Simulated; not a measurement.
All-electron atom: At XIII in [Xe] 4f14 5d3 6s2 (not the ground configuration).

Calculated with a radial shooting solver on a logarithmic mesh with Libxc functionals: Dirac Kohn-Sham, PBE, spin-unpolarised, spherical densities, finite nucleus; open shells fill j = l - 1/2 first; Fermi nuclear charge, rms radius 5.5391 fm.

Energy parts (hartree):
part                       energy
total                 -22872.7981
kinetic                26977.1933
electron-nucleus      -57575.1409
Hartree                 8132.1121
exchange-correlation    -406.9626

Orbitals (lengths in bohr, moments of r in powers of bohr; r(90%) holds 90 % of the orbital's charge):
| orbital | occ. | eigenvalue (hartree) | r(90%) | <r^2> | <r^4> | small-component weight |
|---|---|---|---|---|---|---|
| 1s1/2 | 2 | -3524.234 | 0.0281 | 0.0003254 | 2.957e-07 | 1.06e-01 |
| 2s1/2 | 2 | -645.2348 | 0.100 | 0.004855 | 0.00004169 | 2.46e-02 |
| 2p1/2 | 2 | -621.1586 | 0.0872 | 0.003395 | 0.00002434 | 2.48e-02 |
| 2p3/2 | 4 | -525.6177 | 0.0995 | 0.004570 | 0.00004100 | 2.15e-02 |
| 3s1/2 | 2 | -163.6368 | 0.244 | 0.03140 | 0.001495 | 8.35e-03 |
| 3p1/2 | 2 | -152.6606 | 0.235 | 0.02842 | 0.001285 | 8.30e-03 |
| 3p3/2 | 4 | -131.1103 | 0.259 | 0.03468 | 0.001883 | 7.36e-03 |
| 3d3/2 | 4 | -113.1333 | 0.233 | 0.02630 | 0.001220 | 7.25e-03 |
| 3d5/2 | 6 | -108.5987 | 0.239 | 0.02799 | 0.001365 | 7.01e-03 |
| 4s1/2 | 2 | -44.74093 | 0.520 | 0.1486 | 0.03178 | 2.93e-03 |
| 4p1/2 | 2 | -39.90662 | 0.526 | 0.1498 | 0.03306 | 2.83e-03 |
| 4p3/2 | 4 | -34.50826 | 0.575 | 0.1795 | 0.04723 | 2.47e-03 |
| 4d3/2 | 4 | -26.64204 | 0.592 | 0.1833 | 0.05237 | 2.27e-03 |
| 4d5/2 | 6 | -25.63200 | 0.608 | 0.1932 | 0.05802 | 2.18e-03 |
| 4f5/2 | 6 | -15.37083 | 0.644 | 0.1992 | 0.07314 | 1.84e-03 |
| 4f7/2 | 8 | -15.12803 | 0.652 | 0.2046 | 0.07693 | 1.80e-03 |
| 5s1/2 | 2 | -14.56013 | 1.08 | 0.6549 | 0.5969 | 8.99e-04 |
| 5p1/2 | 2 | -12.76083 | 1.14 | 0.7171 | 0.7249 | 8.24e-04 |
| 5p3/2 | 4 | -11.52538 | 1.23 | 0.8432 | 0.9973 | 7.24e-04 |
| 5d3/2 | 3 | -8.80127 | 1.39 | 1.049 | 1.585 | 5.86e-04 |
| 5d5/2 | 0 | -8.60219 | 1.41 | 1.094 | 1.723 | 5.67e-04 |
| 6s1/2 | 2 | -6.67557 | 2.03 | 2.371 | 7.548 | 3.33e-04 |

The highest occupied level is 6s1/2 at -181.65 eV. The configuration is held as typed, so some empty levels lie below it. The density falls to 0.001 e/bohr^3 at r = 2.61 bohr. Summed over all electrons, <r^2> = 20.61 bohr^2, which gives a Langevin (diamagnetic) susceptibility term of -16.3 x 10^-6 cm^3/mol.

Run time: the run behind this took 0.25 s on one thread (processor not recorded).
